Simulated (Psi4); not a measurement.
NO$_{2}$ (SMILES [O]N=O), doublet, geometry from GFN2-xTB.

Here is a job for Psi4.
```
memory 2 GB

molecule {
0 2
  N     0.02634660   -0.00099173    0.29394606
  O     0.01046225    1.10203615   -0.12685565
  O    -0.03351552   -1.10116839   -0.13034716
}

set basis cc-pvdz
set reference uks

energy('b3lyp')
print_variables()
```

### Question
Estimate the <S^2> that B3LYP/cc-pVDZ (Psi4) returns for this input.

### Answer
0.753

### Question
Give the total energy at the level B3LYP/cc-pVDZ.

### Answer
-205.0910 Eh

### Question
Predict the number of basis functions from B3LYP/cc-pVDZ.

### Answer
42

### Question
Predict the nuclear repulsion energy from B3LYP/cc-pVDZ.

### Answer
65.5670 Eh

### Question
Estimate the dipole moment that B3LYP/cc-pVDZ returns for this input.

### Answer
0.27 D

These values belong to the state on which the SCF converged, which isn't shown to be the lowest.
